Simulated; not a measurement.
Md XXXV, configuration [Kr] 4d10 4f14 5s2 5p5. Method: non-relativistic Kohn-Sham, PBE, spin-polarised, spherical densities, point nucleus; open shells are filled with parallel spins first (spin-orbit coupling, left out, can overturn this in heavy ions); relativity is left out, which matters for an element this heavy; computed with a radial shooting solver on a logarithmic mesh with Libxc functionals.

Unscreened Slater integrals over Kohn-Sham orbitals (hartree). They are taken over the spin-up orbitals. Empty in this configuration: 5d.

\begin{tabular}{lr}
integral & value \\ \hline
F0(5p,5p) & 1.4891 \\
F2(5p,5p) & 0.80209 \\
F0(5p,5s) & 1.4997 \\
G1(5p,5s) & 1.0379 \\
F0(5p,4f) & 1.8361 \\
F2(5p,4f) & 0.57971 \\
G2(5p,4f) & 0.16028 \\
G4(5p,4f) & 0.15538 \\
F0(5p,5d) & 1.4687 \\
F2(5p,5d) & 0.78283 \\
G1(5p,5d) & 0.99209 \\
G3(5p,5d) & 0.63789 \\
F0(5s,5s) & 1.5108 \\
F0(5s,4f) & 1.8545 \\
G3(5s,4f) & 0.16092 \\
F0(5s,5d) & 1.4787 \\
G2(5s,5d) & 0.77612 \\
F0(4f,4f) & 3.1470 \\
F2(4f,4f) & 1.6613 \\
F4(4f,4f) & 1.0824 \\
F6(4f,4f) & 0.79137 \\
F0(4f,5d) & 1.8049 \\
F2(4f,5d) & 0.55552 \\
F4(4f,5d) & 0.28383 \\
G1(4f,5d) & 0.15553 \\
G3(4f,5d) & 0.16998 \\
G5(4f,5d) & 0.14544 \\
F0(5d,5d) & 1.4500 \\
F2(5d,5d) & 0.76812 \\
F4(5d,5d) & 0.53390 \\
\end{tabular}

Derived for the open shells (J is the average intra-shell exchange parameter used in DFT+U). 5p: J = F2/5 = 0.1604 hartree.

Timing: the run behind this took 0.21 s on one thread (processor not recorded).
